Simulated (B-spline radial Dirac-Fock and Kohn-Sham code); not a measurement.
# Energy-loss ionisation edge O3 (5p3/2) of Fl

System: atomic flerovium, configuration 1s2 2s2 2p6 3s2 3p6 3d10 4s2 4p6 4d10 4f14 5s2 5p6 5d10 5f14 6s2 6p6 6d10 7s2 7p2 (predicted ground configuration). The computed values come from a radial finite-basis atomic code: the first Born approximation with generalised oscillator strengths from a Dirac-Hartree-Slater potential (longitudinal and transverse terms; continuum final states only, so no white lines or fine structure). The edge is taken at 507.4 eV (orbital energy of the model).

Input of the calculation (task.json; shells as n, l, electrons):

```json
{"items": [{
  "Z": 114,
  "q": 0,
  "cfg": [[1, 0, 2], [2, 0, 2], [2, 1, 6], [3, 0, 2], [3, 1, 6], [3, 2, 10], [4, 0, 2], [4, 1, 6], [4, 2, 10], [4, 3, 14], [5, 0, 2], [5, 1, 6], [5, 2, 10], [5, 3, 14], [6, 0, 2], [6, 1, 6], [6, 2, 10], [7, 0, 2], [7, 1, 2]],
  "A": 290,
  "rrms": 6.1036,
  "do": "eels",
  "beams": [[60, 10], [60, 50], [60, 100], [80, 5], [80, 20], [80, 50], [100, 5], [100, 10], [100, 20], [100, 50], [120, 10], [120, 100], [200, 5], [300, 20]]
}]}
```

Run with: `python xray2_run.py task.json out`

Partial cross sections σ(β, Δ) in barn, integrated over a window Δ above the edge and up to the collection semi-angle β, for parallel illumination:

| E₀ (kV) | β (mrad) | Δ = 25 eV | Δ = 50 eV | Δ = 100 eV | Δ = 200 eV | Δ = 300 eV |
| --- | --- | --- | --- | --- | --- | --- |
| 60 | 10 | 181 | 342 | 602 | 960 | 1190 |
| 60 | 50 | 584 | 1120 | 2210 | 3530 | 4360 |
| 60 | 100 | 769 | 1550 | 3620 | 5940 | 7310 |
| 80 | 5 | 90.6 | 171 | 298 | 467 | 570 |
| 80 | 20 | 299 | 568 | 1030 | 1670 | 2100 |
| 80 | 50 | 523 | 1020 | 2070 | 3300 | 4070 |
| 100 | 5 | 97.2 | 184 | 322 | 510 | 627 |
| 100 | 10 | 180 | 342 | 610 | 988 | 1240 |
| 100 | 20 | 284 | 540 | 980 | 1600 | 2010 |
| 100 | 50 | 479 | 939 | 1960 | 3140 | 3870 |
| 120 | 10 | 178 | 338 | 604 | 983 | 1230 |
| 120 | 100 | ? | ? | ? | ? | ? |
| 200 | 5 | 110 | 210 | 374 | 606 | 759 |
| 300 | 20 | 238 | 459 | 889 | 1440 | 1800 |

Problem. Give the row for 120 kV and 100 mrad.

Solution. 494 b for 25 eV, 1000 b for 50 eV, 2400 b for 100 eV, 4020 b for 200 eV, 5000 b for 300 eV.
